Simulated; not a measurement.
Program: an electronic-structure code.

Input:

```yaml
crystal:
  periodic: [false, false, false]
  atoms:
    - { symbol: B, position_ang: [-1.148804, -0.296739, -0.51798] }
    - { symbol: C, position_ang: [0.1414, -1.034878, 0.157331] }
    - { symbol: B, position_ang: [1.034212, 0.138572, 0.623504] }
    - { symbol: Cl, position_ang: [2.369515, 0.206878, 1.797806] }
    - { symbol: C, position_ang: [0.469986, 1.437471, -0.075305] }
    - { symbol: O, position_ang: [-0.68651, 1.203032, -0.68082] }
    - { symbol: H, position_ang: [-1.4782, -0.611563, -1.615051] }
    - { symbol: H, position_ang: [-2.096002, -0.221382, 0.205155] }
    - { symbol: H, position_ang: [-0.045984, -1.803453, 0.93175] }
    - { symbol: H, position_ang: [0.671252, -1.570142, -0.669964] }
    - { symbol: H, position_ang: [0.834436, 2.495204, -0.136027] }
magnetization:
  spin_polarized: true
  initial_magnetization: 1
basis:
  gaussian: { orbitals: STO-3G }
hamiltonian:
  xc: pbe
  dispersion: d4
md:
  timestep: 0.5
  n_steps: 25
  ensemble: nve
  temperature: 3000.0
  initial_velocities: maxwell_boltzmann
  seed: 878109
```

Command:

```bash
$ dft run input.yaml --threads 1 --pin off --max-ram 2048MiB --backend cpu --events-out ev --progress --plain --runs-dir out
```

**Question.** Does this input run?

**Answer.** The input was rejected before any iteration.

```
Error: a molecule whose nuclei and cores have a total charge of 52 cannot have a net charge of 0 together with 1 unpaired electrons
```

The PBE-D4/STO-3G dynamics run behind this (11 atoms in its input) lasted 0.04 s of wall time on one thread of Arm Neoverse N1. The host was shared, and the program was a development build.
